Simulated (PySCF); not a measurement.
PySCF input:

```python
from pyscf import gto, scf, dft

mol = gto.M(
    atom='''
    S    -0.00363453   -0.14274570   -1.42474196
    H     0.98044135    0.77796694   -1.50922476
    H    -0.97661241    0.79001560   -1.50559534
    S     0.00497619    0.14272871    1.42473961
    H     0.96571839   -0.80260516    1.50581212
    H    -0.99101385   -0.76510562    1.50904562
    ''',
    basis='def2-tzvpd',
    charge=1,
    spin=1,
    verbose=4,
)

mf = dft.UKS(mol, xc='tpss').density_fit(auxbasis='def2-universal-jkfit')
mf.grids.level = 3
mf.conv_tol = 1e-9
mf.max_cycle = 100
mf.max_memory = 1500
mf.kernel()
if not mf.converged:
    mf = mf.newton()
    mf.kernel(mf.make_rdm1())
for _ in range(2):
    mo, _, stable, _ = mf.stability(return_status=True)
    if stable:
        break
    mf.kernel(mf.make_rdm1(mo, mf.mo_occ))
mf.analyze()
```

Question: Which total energy does the run end on?

Answer: -798.54722 Eh (TPSS/def2-TZVPD).

It need not be the lowest isomer of its formula.
